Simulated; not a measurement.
Consider the formal exchange of groups at a C–N bond: `N/C=C(\F)[SiH3]` + CH₄ → `C/C=C(\F)[SiH3]` + NH₃.

Isolated molecules relaxed with PBE0-D4/def2-TZVP; ΔE leaves out vibrations. CBS: MP2 limit from def2 TZ/QZ plus the TZ coupled-cluster correction, frozen cores. This one scheme is used for every species. Double bonds are as drawn, so ΔE can hold a change between cis and trans. One conformer a species, not always the lowest.

`N/C=C(\F)[SiH3]`:

Cartesian coordinates in Å:
```
N 1.250 -0.221 -1.824
C 0.759 0.179 -0.611
C -0.369 -0.270 -0.047
F -1.039 -1.258 -0.721
Si -1.110 0.320 1.541
H 0.858 -1.067 -2.202
H 2.238 -0.118 -1.974
H 1.310 0.960 -0.100
H -0.194 1.361 2.075
H -2.464 0.902 1.338
H -1.238 -0.788 2.525
```

CH₄:

```xyz
5

C     0.000    0.000    0.000
H    -0.818    0.683    0.227
H    -0.404   -0.932   -0.396
H     0.564   -0.206    0.909
H     0.658    0.454   -0.741
```

`C/C=C(\F)[SiH3]`:

```xyz
12

C     1.782   -1.071    0.307
C     0.737   -0.144   -0.204
C    -0.498   -0.023    0.272
F    -0.884   -0.798    1.320
Si   -1.822    1.135   -0.360
H     1.415   -1.671    1.139
H     2.661   -0.513    0.643
H     2.120   -1.745   -0.486
H     0.989    0.500   -1.041
H    -1.243    1.902   -1.491
H    -3.006    0.363   -0.818
H    -2.252    2.063    0.718
```

NH₃:

Z-matrix (Å, degrees):
```
N
H 1 1.013
H 1 1.013 2 107.1
H 1 1.013 2 107.1 3 -114.5
```

```
          species  CCSD(T)/def2-SVP energy (Eh)
`N/C=C(\F)[SiH3]`                    -522.53003
              CH₄                     -40.35705
`C/C=C(\F)[SiH3]`                    -506.53201
              NH₃                     -56.35487
```

(1) Work out ΔE.

(2) What do rigid-rotor, harmonic-oscillator terms from PBE0-D4/def2-TZVP frequencies (298.15 K, 1 bar) make of the CCSD(T)/CBS value? (An estimate is asked.)

Largest T1 diagnostic among the species: 0.013.

Answers

(1) ΔE = (-506.53201) + (-56.35487) − (-522.53003) − (-40.35705) = 0.00020 Eh = +0.5 kJ/mol. CCSD(T)/CBS gives -7.1 kJ/mol.

(2) Computed: ΔZPE = +0.1 kJ/mol, ΔH = -6.3 kJ/mol, ΔS = 14 J/(mol·K), ΔG = -10.5 kJ/mol.

From BLYP to BHLYP (50 % exact exchange), in def2-TZVPP and without D4, ΔE moves by −5.3 kJ/mol. In def2-TZVPP, CCSD(T) changes the Hartree–Fock value by −4.9 kJ/mol (the triples alone add +0.6 kJ/mol) and MP2 changes it by −4.3 kJ/mol.

Wall times of runs on species here (4 to 12 atoms): PBE0-D4/def2-TZVPP single point (4 runs), 0.25 to 4.5 s each; CCSD(T)/def2-SVP single point (4 runs), 0.2 to 6 s each; PBE0-D4/def2-TZVP relaxation (4 runs), 0.85 to 32 s each; PBE0-D4/def2-TZVP vibrational analysis (4 runs), 1.7 s to 2.8 min each; CCSD(T)/def2-TZVPP single point (4 runs), 0.55 s to 3.5 min each. They ran on 2 to 4 threads of various AMD EPYC and Arm Neoverse processors (where recorded). Some hosts were shared with other jobs. The program was a development build.
